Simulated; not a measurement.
Reactions of C$_{3}$H$_{5}$BO, SMILES `OCB1C=C1`.

Gas-phase electronic energies from the program, PBE0-D4/def2-TZVP geometries. CBS: MP2 limit from def2 TZ/QZ plus the TZ coupled-cluster correction, frozen cores. This one scheme is used for every species. Each species was taken in one conformer, which may not be the lowest.

Problem. Order these by ΔE at CCSD(T)/CBS, lowest first. (Estimate.)
A. `OCB1C=C1` + CH₄ → `CB1C=C1` + CH₃OH
B. `OCB1C=C1` + H₂ → `CB1C=C1` + H₂O
C. `OCB1C=C1` + H₂ → `B1C=C1` + CH₃OH
D. `OCB1C=C1` → `CC#CBO`

Solution. D (-187.4 kJ/mol), B (-129.8 kJ/mol), C (-23.8 kJ/mol), A (-1.4 kJ/mol).

Largest T1 diagnostic: 0.014, for `CC#CBO`.

Wall-clock times of runs on species here: PBE0-D4/def2-TZVP vibrational analysis (8 runs), 0.15 s to 6.6 min each. They ran on 2 threads of various AMD EPYC, Arm Neoverse and Intel Xeon processors (where recorded). Some shared hosts; development build.
